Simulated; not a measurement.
Input (B2PLYP/def2-TZVPD):

Input:
```yaml
crystal:
  periodic: [false, false, false]
  atoms:
    - {symbol: Sb, position_ang: [-0.00000000, -0.00000000, -1.29665455]}
    - {symbol: Sb, position_ang: [0.00000000, 0.00000000, 1.29665455]}
basis:
  gaussian:
    orbitals: def2-TZVPD
hamiltonian:
  xc: {name: B2PLYP}
total_charge: -1
magnetization: {spin_polarized: true, initial_magnetization: 1}
correlation: {electrons: outside_noble_gas}
```

Output:

```
Functional definition: B2PLYP
integrals: 0.10 GiB planned
1016 factors; integrals over basis functions are off by at most 6.0e-4 eV
mean field: 0.70 GiB planned
mean field evaluation 1: about -13059.4631 eV, gradient 8.5e0 eV
mean field evaluation 2: about -13059.5126 eV, gradient 8.5e0 eV
mean field evaluation 4: about -13059.8910 eV, gradient 7.6e-1 eV
mean field evaluation 8: about -13059.8989 eV, gradient 1.8e-2 eV
mean field evaluation 16: about -13059.8989 eV, gradient 2.4e-5 eV
mean field evaluation 32: about -13059.9303 eV, gradient 2.1e-6 eV
mean field evaluation 64: about -13058.9099 eV, gradient 5.3e0 eV
mean field -13059.93033519 eV, -479.9435874795 hartree, gradient 2.1e-6 eV, S^2 1.044931; 8 other end points of the search recorded, 0 dependent functions left out
18 core orbitals not correlated
reference -13059.93044129 eV, -479.9435913787 hartree; 6, 5 occupied and 88, 89 virtual orbitals, 1016 factors
second order -7.48184817 eV of doubles, -0.00000000 eV of singles
Total energy: -13061.95054030 eV, -480.0178286479 hartree
```

The determinant is spin-contaminated: <S^2> is 1.04 against 0.75 for a pure state.
